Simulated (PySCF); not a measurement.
Isomers of C5H8ClFO, one GFN2-xTB conformer each. Single-point energies are computed at PBE0/pcSseg-1 (PySCF, gas phase, no added dispersion term), electronic only.

| SMILES | GFN2-xTB relative energy (kcal/mol) |
| --- | --- |
| F[C@@H]1CCOC[C@@H]1Cl | 0.9 |
| CC[C@](C)(F)C(=O)Cl | 5.1 |
| F[C@@H]1COC[C@@H](Cl)C1 | 0.0 |
| FCO[C@@H]1CC[C@@H]1Cl | 14.2 |

Conformers: `[F:1][C@@H:2]1[CH2:3][CH2:4][O:5][CH2:6][C@@H:7]1[Cl:8]` with F1–C2–C3–C4 -67°, C2–C3–C4–O5 -57°, C3–C4–O5–C6 62°, C4–O5–C6–C7 -63°; `[CH3:1][CH2:2][C@:3]([CH3:4])([F:5])[C:6](=[O:7])[Cl:8]` with C1–C2–C3–C4 -178°, C2–C3–C6–O7 120°; `[F:1][C@@H:2]1[CH2:3][O:4][CH2:5][C@@H:6]([Cl:7])[CH2:8]1` with F1–C2–C3–O4 -69°, C2–C3–O4–C5 -57°, C3–O4–C5–C6 62°, O4–C5–C6–Cl7 179°; `[F:1][CH2:2][O:3][C@@H:4]1[CH2:5][CH2:6][C@@H:7]1[Cl:8]` with F1–C2–O3–C4 69°, C2–O3–C4–C5 -179°, O3–C4–C5–C6 -129°, C4–C5–C6–C7 10°, C5–C6–C7–Cl8 106°, O3–C4–C7–C6 125°.

Q: What does PBE0/pcSseg-1 give for the same structures?

A: 
| SMILES | PBE0/pcSseg-1 E (Eh) | PBE0/pcSseg-1 (kcal/mol) | GFN2-xTB (kcal/mol) | point group |
| --- | --- | --- | --- | --- |
| CC[C@](C)(F)C(=O)Cl | -830.00742 | 0.0 | 5.1 | C1 |
| F[C@@H]1COC[C@@H](Cl)C1 | -829.99274 | 9.2 | 0.0 | C1 |
| F[C@@H]1CCOC[C@@H]1Cl | -829.99272 | 9.2 | 0.9 | C1 |
| FCO[C@@H]1CC[C@@H]1Cl | -829.96192 | 28.5 | 14.2 | C1 |

GFN2-xTB puts F[C@@H]1COC[C@@H](Cl)C1 lowest instead; measured from each level's own lowest isomer, the values differ by up to 14.3 kcal/mol (FCO[C@@H]1CC[C@@H]1Cl: 14.2 against 28.5). As drawn, the lowest has a C=O bond, which the highest lacks; the highest has a four-membered ring, which the lowest lacks. Neighbours under 2.5 kcal/mol apart (F[C@@H]1COC[C@@H](Cl)C1 and F[C@@H]1CCOC[C@@H]1Cl) can change places with a better method, another conformer or zero-point energy.

Q: Which frontier levels, dipoles and rotational constants go with these structures?

A: 
```csv
SMILES,"HOMO (eV, PBE0/pcSseg-1)",LUMO (eV),dipole (D),"A, B, C (MHz)"
CC[C@](C)(F)C(=O)Cl,-8.65,-1.23,3.19,"2036, 1402, 1291"
F[C@@H]1COC[C@@H](Cl)C1,-7.78,0.60,2.34,"3016, 1162, 949.2"
F[C@@H]1CCOC[C@@H]1Cl,-7.69,0.71,2.40,"2851, 1354, 1069"
FCO[C@@H]1CC[C@@H]1Cl,-8.12,0.60,1.83,"2486, 1247, 938.3"
```

Timing: 4 timed runs behind this (PBE0/pcSseg-1 NMR shielding; inputs of 16 atoms) needed 27 s to 2.5 min of wall time each, on one thread of various Arm Neoverse and Intel Xeon processors (where recorded). Some hosts were shared, so the times are rough.
